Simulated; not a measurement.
All-electron atom: the radon ion Rn+ in [Hg] 6p5.

Calculated with a radial shooting solver on a logarithmic mesh with Libxc functionals: scalar-relativistic Kohn-Sham, LDA (Slater exchange, Perdew-Wang correlation), spin-polarised, spherical densities, point nucleus; open shells are filled with parallel spins first (spin-orbit coupling, left out, can overturn this in heavy ions).

Energy parts (eV):
total: -640662.98
kinetic: 735090.05
electron-nucleus: -1607451.25
Hartree: 242775.96
exchange-correlation: -11077.74

Orbitals (lengths in bohr, moments of r in powers of bohr; r(90%) holds 90 % of the orbital's charge):
1s up: occ. 1; eigenvalue (eV) -98586.86; r(90%) 0.0277
1s down: occ. 1; eigenvalue (eV) -98586.84; r(90%) 0.0277
2s up: occ. 1; eigenvalue (eV) -17961.24; r(90%) 0.0985
2s down: occ. 1; eigenvalue (eV) -17961.23; r(90%) 0.0985
2p up: occ. 3; eigenvalue (eV) -15231.23; r(90%) 0.0948
2p down: occ. 3; eigenvalue (eV) -15231.22; r(90%) 0.0948
3s up: occ. 1; eigenvalue (eV) -4411.797; r(90%) 0.240
3s down: occ. 1; eigenvalue (eV) -4411.781; r(90%) 0.240
3p up: occ. 3; eigenvalue (eV) -3640.298; r(90%) 0.248
3p down: occ. 3; eigenvalue (eV) -3640.281; r(90%) 0.248
3d up: occ. 5; eigenvalue (eV) -2901.660; r(90%) 0.233
3d down: occ. 5; eigenvalue (eV) -2901.644; r(90%) 0.233
4s up: occ. 1; eigenvalue (eV) -1058.160; r(90%) 0.511
4s down: occ. 1; eigenvalue (eV) -1058.136; r(90%) 0.511
4p up: occ. 3; eigenvalue (eV) -805.6170; r(90%) 0.553
4p down: occ. 3; eigenvalue (eV) -805.5910; r(90%) 0.552
4d up: occ. 5; eigenvalue (eV) -528.6240; r(90%) 0.592
4d down: occ. 5; eigenvalue (eV) -528.5955; r(90%) 0.592
4f up: occ. 7; eigenvalue (eV) -226.4966; r(90%) 0.639
4f down: occ. 7; eigenvalue (eV) -226.4660; r(90%) 0.639
5s up: occ. 1; eigenvalue (eV) -211.3007; r(90%) 1.09
5s down: occ. 1; eigenvalue (eV) -211.2360; r(90%) 1.09
5p up: occ. 3; eigenvalue (eV) -137.3060; r(90%) 1.25
5p down: occ. 3; eigenvalue (eV) -137.2326; r(90%) 1.25
5d up: occ. 5; eigenvalue (eV) -55.8317; r(90%) 1.59
5d down: occ. 5; eigenvalue (eV) -55.6910; r(90%) 1.59
6s up: occ. 1; eigenvalue (eV) -31.3264; r(90%) 2.63
6s down: occ. 1; eigenvalue (eV) -30.8281; r(90%) 2.63
6p up: occ. 3; eigenvalue (eV) -16.4039; r(90%) 3.43
6p down: occ. 2; eigenvalue (eV) -15.8697; r(90%) 3.45

The highest occupied level is 6p down at -15.870 eV. The density falls to 0.001 e/bohr^3 at r = 4.27 bohr. Spin moment in Bohr magnetons: 1. Summed over all electrons, <r^2> = 64.72 bohr^2, which gives a Langevin (diamagnetic) susceptibility term of -51.3 x 10^-6 cm^3/mol. For comparison, the ionisation energy in NIST's Atomic Spectra Database is 19.0 eV (theoretical). In exact Kohn-Sham theory the highest level is minus the ionisation energy, but local and semilocal functionals leave it too shallow, through self-interaction and a potential that decays too fast; potentials with the right tail come closer.

The calculation behind this took 0.36 s (wall time) on one thread (processor not recorded).
